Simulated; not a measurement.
Nudged elastic band run: Cl2F2GeH2

input.yaml

```yaml
crystal:
  periodic: [false, false, false]
  atoms:
    - { symbol: Ge, position_ang: [-0.144362, -0.109289, -0.05057] }
    - { symbol: Cl, position_ang: [-0.320616, -0.126616, 2.119816] }
    - { symbol: H, position_ang: [1.298736, -0.011095, -0.523223] }
    - { symbol: Cl, position_ang: [-1.467737, 1.363532, -0.861499] }
    - { symbol: F, position_ang: [-0.776177, -1.649326, -0.536844] }
    - { symbol: F, position_ang: [1.360845, 2.183631, 1.115067] }
    - { symbol: H, position_ang: [0.971409, 1.806763, 1.874155] }
basis:
  gaussian: { orbitals: def2-SVP }
hamiltonian:
  xc: b3lyp
neb:
  order_check: false
  images: 7
  f_tol: 0.2
  max_iterations: 60
  final_atoms:
    - { symbol: Ge, position_ang: [-0.15669479, 0.43406008, -0.41847308] }
    - { symbol: Cl, position_ang: [1.49267486, -0.02973659, 2.88518916] }
    - { symbol: H, position_ang: [1.2501649, -0.12978263, -0.54642453] }
    - { symbol: Cl, position_ang: [-0.90336167, 1.34436991, -2.19923341] }
    - { symbol: F, position_ang: [-1.28595518, -0.76466074, 0.08915706] }
    - { symbol: F, position_ang: [-0.22217169, 1.6464743, 0.83123265] }
    - { symbol: H, position_ang: [0.74744156, 0.95687566, 2.49545415] }
  initial_path:
    images:
      - { positions_ang: [[-0.144362, -0.109289, -0.05057], [-0.320616, -0.126616, 2.119816], [1.298736, -0.011095, -0.523223], [-1.467737, 1.363532, -0.861499], [-0.776177, -1.649326, -0.536844], [1.360845, 2.183631, 1.115067], [0.971409, 1.806763, 1.874155]] }
      - { positions_ang: [[-0.10572258, -0.0861034, -0.03394086], [-0.23075846, -0.08046959, 2.23603866], [1.34037006, -0.00513915, -0.52180795], [-1.37543278, 1.45771794, -0.83670453], [-0.7683727, -1.59359792, -0.52623599], [1.19719038, 2.07489995, 0.98169672], [0.86482408, 1.69029218, 1.83785595]] }
      - { positions_ang: [[-0.06708316, -0.06291779, -0.01731172], [-0.14090091, -0.03432319, 2.35226132], [1.38200411, 0.0008167, -0.5203929], [-1.28312856, 1.55190388, -0.81191006], [-0.7605684, -1.53786984, -0.51562798], [1.03353575, 1.9661689, 0.84832643], [0.75823917, 1.57382135, 1.8015569]] }
      - { positions_ang: [[-0.02844374, -0.03973219, -0.00068257], [-0.05104337, 0.01182322, 2.46848398], [1.42363817, 0.00677255, -0.51897785], [-1.19082434, 1.64608982, -0.78711559], [-0.75276409, -1.48214177, -0.50501997], [0.86988113, 1.85743785, 0.71495615], [0.65165425, 1.45735053, 1.76525786]] }
      - { positions_ang: [[0.01019568, -0.01654659, 0.01594657], [0.03881418, 0.05796963, 2.58470664], [1.46527222, 0.0127284, -0.5175628], [-1.09852012, 1.74027576, -0.76232112], [-0.74495979, -1.42641369, -0.49441197], [0.7062265, 1.74870679, 0.58158587], [0.54506933, 1.3408797, 1.72895881]] }
      - { positions_ang: [[-0.03152694, 0.09610508, -0.09265834], [0.40227935, 0.03604307, 2.65982727], [1.41149539, -0.02289936, -0.52477823], [-1.04973051, 1.64129929, -1.1215492], [-0.88020864, -1.26097545, -0.34851971], [0.47412695, 1.72314867, 0.64399756], [0.59566239, 1.24487869, 1.92058265]] }
      - { positions_ang: [[-0.07324955, 0.20875675, -0.20126326], [0.76574452, 0.01411652, 2.7349479], [1.35771856, -0.05852711, -0.53199367], [-1.0009409, 1.54232283, -1.48077727], [-1.01545748, -1.09553721, -0.20262745], [0.24202741, 1.69759055, 0.70640926], [0.64625545, 1.14887768, 2.11220648]] }
      - { positions_ang: [[-0.11497217, 0.32140841, -0.30986817], [1.12920969, -0.00781003, 2.81006853], [1.30394173, -0.09415487, -0.5392091], [-0.95215128, 1.44334637, -1.84000534], [-1.15070633, -0.93009898, -0.0567352], [0.00992786, 1.67203242, 0.76882096], [0.69684851, 1.05287667, 2.30383032]] }
      - { positions_ang: [[-0.15669479, 0.43406008, -0.41847308], [1.49267486, -0.02973659, 2.88518916], [1.2501649, -0.12978263, -0.54642453], [-0.90336167, 1.34436991, -2.19923341], [-1.28595518, -0.76466074, 0.08915706], [-0.22217169, 1.6464743, 0.83123265], [0.74744156, 0.95687566, 2.49545415]] }
```

Launched with:

```bash
$ dft run input.yaml --threads 2 --pin off --max-ram 3072MiB --backend cpu --events-out ev --progress --plain --runs-dir out
```

Output, in part (warnings, iteration lines, the closing report on the highest movable image, with atoms numbered from 0):

```
NEB end point (image 0): max|allowed force component| = 1.070e-2 eV/Å (the criterion of neb.relax_end_points is 4.000e-2)
NEB end point (image 8): max|allowed force component| = 2.710e-2 eV/Å (the criterion of neb.relax_end_points is 4.000e-2)
NEB iter   1: max|band force component| = 5.253e0 eV/Å  barrier→ = 2.7783 eV  barrier← = 2.8066 eV  Δτ_max = 0.2000 Å  (243 SCF iters)
NEB iter   2: max|band force component| = 2.211e0 eV/Å  barrier→ = 1.5213 eV  barrier← = 1.5496 eV  Δτ_max = 0.2000 Å  (220 SCF iters)
NEB iter   3: max|band force component| = 1.259e0 eV/Å  barrier→ = 1.1924 eV  barrier← = 1.2206 eV  Δτ_max = 0.2000 Å  (209 SCF iters)
NEB iter   4: max|band force component| = 9.591e-1 eV/Å  barrier→ = 1.2033 eV  barrier← = 1.2316 eV  Δτ_max = 0.1948 Å  (207 SCF iters)
NEB iter   5: max|band force component| = 1.418e0 eV/Å  barrier→ = 1.0429 eV  barrier← = 1.0711 eV  Δτ_max = 0.1011 Å  (210 SCF iters)
NEB iter   6: max|band force component| = 1.041e0 eV/Å  barrier→ = 0.9888 eV  barrier← = 1.0170 eV  Δτ_max = 0.1002 Å  (206 SCF iters)
NEB iter   7: max|band force component| = 4.965e-1 eV/Å  barrier→ = 0.9476 eV  barrier← = 0.9759 eV  CI = image 3  Δτ_max = 0.1478 Å  (205 SCF iters)
NEB iter   8: max|band force component| = 7.291e-1 eV/Å  barrier→ = 1.0686 eV  barrier← = 1.0969 eV  CI = image 3  Δτ_max = 0.0727 Å  (209 SCF iters)
NEB iter   9: max|band force component| = 1.649e-1 eV/Å  barrier→ = 1.0570 eV  barrier← = 1.0852 eV  CI = image 3  Δτ_max = 0.0000 Å  (399 SCF iters)
Total energy: -87014.66472592 eV, -3197.7299480195 hartree
Atom 0 at     0.048895     0.279184    -0.091204 Å, force     0.066680    -0.039793     0.069264 eV/Å
Atom 1 at     0.476341    -0.248387     2.396641 Å, force     0.033089     0.014377    -0.045689 eV/Å
Atom 2 at     1.442924    -0.085519    -0.572842 Å, force     0.025741    -0.038412    -0.035800 eV/Å
Atom 3 at    -1.069263     1.511779    -1.453407 Å, force    -0.038572     0.005782    -0.048131 eV/Å
Atom 4 at    -1.022675    -1.081205    -0.008222 Å, force    -0.057453     0.002482    -0.034241 eV/Å
Atom 5 at     0.457369     1.880325     0.969027 Å, force    -0.027507     0.118579    -0.095182 eV/Å
Atom 6 at     0.588507     1.201423     1.896910 Å, force    -0.001979    -0.063015     0.189780 eV/Å
Dipole moment:     0.356749     0.143739    -0.100279 e Å
```

The forces met the threshold. The threshold of 0.2 eV/Å is loose, so the images may lie well off the minimum-energy path. The order of the stationary point at the top wasn't checked. The orbitals stay closed-shell, which can raise the energy where a bond breaks towards radicals; this wasn't checked here.

Final band (atoms are numbered from 1 in the order of the input):

```
image  path coordinate (Å)  energy (kcal/mol)  Ge1–Cl2 (Å)  F6–H7 (Å)  Ge1–F6 (Å)
    0                 0.00                0.0         2.18       0.93        2.98
    1                 0.69                2.6         2.20       0.94        2.75
    2                 1.38               12.6         2.28       0.96        2.35
    3                 2.06               24.4         2.58       1.16        1.96
    4                 2.57               13.2         2.93       1.52        1.81
    5                 3.07                3.5         3.33       1.76        1.76
    6                 3.57                0.1         3.77       1.97        1.74
    7                 4.06               -0.5         3.82       2.03        1.74
    8                 4.55               -0.7         3.72       2.05        1.74
```

Time of the run: 3.8 min on 2 threads of Arm Neoverse V1 (shared host), peak memory 0.26 GiB.
